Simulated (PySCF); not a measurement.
Several orderings of computed values.

All species are isolated and taken at one optimised geometry, non-relativistic unless stated; the electronic structure was computed with PySCF and density fitting.

Dipoles, sizes and rotational constants follow the conformer. The torsions of the flexible species, by atom-mapped SMILES:
- `[OH:1][CH2:2][C:3]([SiH3:4])([SiH3:5])[SiH3:6]`: O1–C2–C3–Si4 -56°, H–O1–C2–C3 179°
- `[CH:1]#[C:2]/[CH:3]=[N+:4](/[CH3:5])[CH2:6][CH:7]=[CH2:8]`: C3–N4–C6–C7 98°, N4–C6–C7–C8 120°
- `[CH2:1]=[C:2]([CH:3]=[O:4])[SiH2:5][S:6][SiH3:7]`: C1–C2–C3–O4 180°, C1–C2–Si5–S6 0°, C2–Si5–S6–Si7 180°
- `[CH3:1][SiH:2]([CH3:3])[O:4][SiH2:5][SiH3:6]`: C1–Si2–O4–Si5 -28°, Si2–O4–Si5–Si6 61°
- `[cH:1]1[p:2][c:3]([CH:4]2[CH2:5][CH2:6]2)[cH:7][s:8]1`: P2–C3–C4–C5 36°
- `[CH3:1][S:2][c:3]1[cH:4][cH:5][cH:6][p:7][cH:8]1`: C1–S2–C3–C4 -176°
- `[CH3:1][SiH2:2][SiH2:3]/[C:4]([SiH3:5])=[CH:6]\[F:7]`: C1–Si2–Si3–C4 -3°, Si2–Si3–C4–Si5 103°
- `[CH3:1][O:2][CH2:3][SiH:4]([SiH3:5])[SiH3:6]`: C1–O2–C3–Si4 -177°, O2–C3–Si4–Si5 157°

The conformers of `c1[cH+]c1N1CCCC1` and `F[C@H]1[SiH2]CC[SiH2][SiH2]1` aren't listed.

**Question.** Rank by smallest rotational constant, highest first (GFN2-xTB).
A. `C[SiH](C)O[SiH2][SiH3]`
B. `C=C(C=O)[SiH2]S[SiH3]`
C. `OCC([SiH3])([SiH3])[SiH3]`
D. `c1pc(C2CC2)cs1`
E. `N#CC1=C[C@H]1F`
F. `C#C/C=[N+](/C)CC=C`

**Answer.** E (1.948 GHz), C (1.301 GHz), F (1.036 GHz), D (0.836 GHz), A (0.755 GHz), B (0.589 GHz).

**Question.** Give the two extremes of that set in cm⁻¹.

**Answer.** `C=C(C=O)[SiH2]S[SiH3]`: 0.0197 cm⁻¹; `N#CC1=C[C@H]1F`: 0.0650 cm⁻¹.

**Question.** Rank by electronic spatial extent ⟨r²⟩ about the centre of nuclear charge, lowest first (CAM-B3LYP/def2-SVPD at GFN2-xTB geometries).
A. `C[SiH2][SiH2]/C([SiH3])=C\F`
B. `C[SiH](C)O[SiH2][SiH3]`
C. `CSc1cccpc1`
D. `C1=PC(C2CC2)=CS1`
E. `C(C=O)(=C)[SiH2]S[SiH3]`
F. `OCC([SiH3])([SiH3])[SiH3]`

**Answer.** F (1208 bohr²), D (1369 bohr²), C (1471 bohr²), B (1602 bohr²), A (1678 bohr²), E (1841 bohr²).

**Question.** Rank by lowest triplet excitation (Tamm–Dancoff), highest first (TDA CAM-B3LYP/def2-SVPD at GFN2-xTB geometries).
A. `F[C@H]1[SiH2]CC[SiH2][SiH2]1`
B. `C([SiH3])([SiH3])(CO)[SiH3]`
C. `C[SiH](C)O[SiH2][SiH3]`
D. `c1[cH+]c1N1CCCC1`
E. `C=C(C=O)[SiH2]S[SiH3]`
F. `C[SiH2][SiH2]/C([SiH3])=C\F`
G. `CSc1cccpc1`

**Answer.** B (6.65 eV), A (6.11 eV), C (5.61 eV), D (4.67 eV), F (4.19 eV), E (3.36 eV), G (3.07 eV).

**Question.** Give the two extremes of that set in kJ/mol.

**Answer.** `CSc1cccpc1`: 296 kJ/mol; `OCC([SiH3])([SiH3])[SiH3]`: 641 kJ/mol.

**Question.** Rank by HOMO energy, highest first (CAM-B3LYP/def2-SVPD at GFN2-xTB geometries).
A. `C[SiH](C)O[SiH2][SiH3]`
B. `C1=PC(C2CC2)=CS1`
C. `OCC([SiH3])([SiH3])[SiH3]`
D. `C[SiH2][SiH2]/C([SiH3])=C\F`
E. `CSC1=CC=CP=C1`
F. `C=C(C=O)[SiH2]S[SiH3]`

**Answer.** E (-7.49 eV), B (-7.89 eV), F (-8.55 eV), D (-8.95 eV), A (-9.17 eV), C (-9.38 eV).

**Question.** Rank by lowest singlet excitation, highest first (TDDFT CAM-B3LYP/def2-SVPD at GFN2-xTB geometries).
A. `[SiH3]C(CO)([SiH3])[SiH3]`
B. `F[C@H]1[SiH2]CC[SiH2][SiH2]1`
C. `C=C(C=O)[SiH2]S[SiH3]`
D. `c1[cH+]c1N1CCCC1`
E. `c1pc(C2CC2)cs1`
F. `C[SiH](C)O[SiH2][SiH3]`
G. `CSc1cccpc1`

**Answer.** A (6.93 eV), B (6.75 eV), F (6.23 eV), D (6.10 eV), E (4.81 eV), G (4.28 eV), C (3.87 eV).

**Question.** Rank by static isotropic polarisability, highest first (CAM-B3LYP/def2-SVPD at GFN2-xTB geometries).
A. `[SiH3]C([SiH3])(CO)[SiH3]`
B. `[SiH]([SiH3])([SiH3])COC`
C. `C(C([SiH2]S[SiH3])=C)=O`
D. `CSC1=CC=CP=C1`
E. `c1[cH+]c1N1CCCC1`

**Answer.** B (118.9 au), D (116.4 au), C (112.8 au), A (108.7 au), E (77.2 au).

Run times: 11 timed runs behind this (inputs of 8 to 18 atoms) needed 14 s to 2.9 min of wall time each (median 82 s), on one thread of various Arm Neoverse and Intel Xeon processors (where recorded). Some hosts were shared with other jobs.
